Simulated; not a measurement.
Reaction (cleavage of the Si–Si bond): `[SiH3][SiH2][SiH]1[CH2][AlH]1` + `BNC` → `BN(C)[SiH2][SiH3]` + `[CH2]1[AlH][SiH2]1`

Isolated molecules relaxed with PBE0-D4/def2-TZVP; ΔE leaves out vibrations. CBS: MP2 limit from def2 TZ/QZ plus the TZ coupled-cluster correction, frozen cores. DFT in def2-TZVPP. Each species was taken in one conformer, which may not be the lowest.

| level | ΔE (kJ/mol) |
| --- | --- |
| PBE-D4 | 9.1 |
| r2SCAN-D4 | -1.4 |
| ωB97X-V | -11.0 |
| r2SCAN | -0.9 |
| PBE0 | 5.8 |
| HF/def2-TZVPP | -22.2 |
| SCS-MP2/def2-TZVPP | -18.9 |
| HF/CBS(def2) | -23.7 |

(1) What does CCSD(T)/CBS give? (An estimate is asked.)

Largest T1 diagnostic among the species: 0.014.

Results:

(1) The calculation gave: -10.7 kJ/mol. The listed levels differ from it by 19.8, 9.3, -0.3, 9.8, 16.5, -11.5, -8.2, -13.0 kJ/mol.

In def2-TZVPP, CCSD(T) changes the Hartree–Fock value by +10.6 kJ/mol (the triples alone add +2.2 kJ/mol) and MP2 changes it by +6.7 kJ/mol. The D4 term adds −3.4 kJ/mol with B3LYP and −1.5 kJ/mol with PBE0; it sums over pairs of atoms, weighted by their polarisabilities, and B3LYP, whose exchange is more repulsive, gets the larger term. From PBE to PBE0 (25 % exact exchange), in def2-TZVPP and without D4, ΔE moves by −5.4 kJ/mol.

B3LYP here is the variant with VWN-RPA as its local correlation; programs differ in this.

CCSD(T)/CBS has its own doubt, a few kJ/mol and more with outer-core shells, so smaller differences from it don't rank the levels.

Wall times of runs on species here (8 to 15 atoms): PBE-D4/def2-TZVPP single point (4 runs), 0.9 to 3.7 s each; r2SCAN-D4/def2-TZVPP single point (4 runs), 1.5 to 7 s each; PBE0-D4/def2-TZVP relaxation (4 runs), 4.7 to 94 s each; CCSD(T)/def2-TZVPP single point (4 runs), 10 s to 18 min each. They ran on 2 to 4 threads of various AMD EPYC and Arm Neoverse processors. The hosts were shared with other jobs. The program was a development build.
